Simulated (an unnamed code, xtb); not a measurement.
GFN2-xTB against PBE0-D3(BJ) for [B7]+, multiplicity 1. Each level is taken at its own relaxed geometries (xtb for GFN2-xTB; the unnamed code for the rest; where no basis is named, def2-TZVP; DFT functionals carry a dispersion term only where D3 is named).

The structure compared is the lowest at PBE0-D3(BJ) among those that both levels reach and that pass the checks made (modes over 15 cm⁻¹, clear bonding, no singlet with degenerate open orbitals and, where defined, T1 under 0.022 for singlets or 0.03 for open shells and <S²> within 0.1 of the pure value). Its geometry at PBE0-D3(BJ):

```xyz
7

B      0.0000     0.0000     0.6256
B      1.5796     0.0000    -0.1042
B      0.7898     1.3680    -0.1043
B     -0.7898     1.3680    -0.1043
B     -1.5796     0.0000    -0.1042
B     -0.7898    -1.3680    -0.1043
B      0.7898    -1.3680    -0.1043
```
Charge +1, spin multiplicity 1.

At GFN2-xTB another end (planar, 11 bonds (2 B with 2 neighbours, 2 B with 3 neighbours, 3 B with 4 neighbours); C2v) lies 4.5 kcal/mol lower (xTB's electronic state there is unchecked); it is left out because it fails a check (not a proven minimum).

```csv
quantity,GFN2-xTB,PBE0-D3(BJ),GFN2-xTB − PBE0-D3(BJ)
D6h saddle (mode on B atoms) above the C6v minimum (kcal/mol),45.9,20.6,+25.3
shortest B–B bond (Å),1.540,1.580,-0.039
longest B–B bond (Å),1.760,1.740,+0.020
highest mode (cm⁻¹),1393,1333,+60
harmonic zero-point energy (kcal/mol),15.69,16.90,-1.21
```

From some starts the two end differently, for example:
- linear chain: GFN2-xTB gives network as at the start; a linear chain B–B–B–B–B–B–B (D∞h minimum); PBE0-D3(BJ) gives network as at the start; a bent chain B–B–B–B–B–B–B (a minimum, +206.1 kcal/mol above the structure compared).

Energy differences are electronic, without zero-point terms. The ab initio and DFT runs are restricted. Only some starts were tried; other isomers or loose complexes may lie lower. Modes are matched by rank, not by symmetry. 

PBE0-D3(BJ) is itself an approximate functional, so these are differences between two approximations. Differences are taken before rounding.
The multiplicity was held at 1; other spin states were not compared, and one may lie lower.
Bonds are judged by distance (1.2 times the sum of covalent radii, 1.32 for bridging hydrogen, 1.5 where pieces are held stiffly; atoms across a flat four-ring of two O, N, S or halogen bridges, and doubly bridged s-block atoms, are not joined).
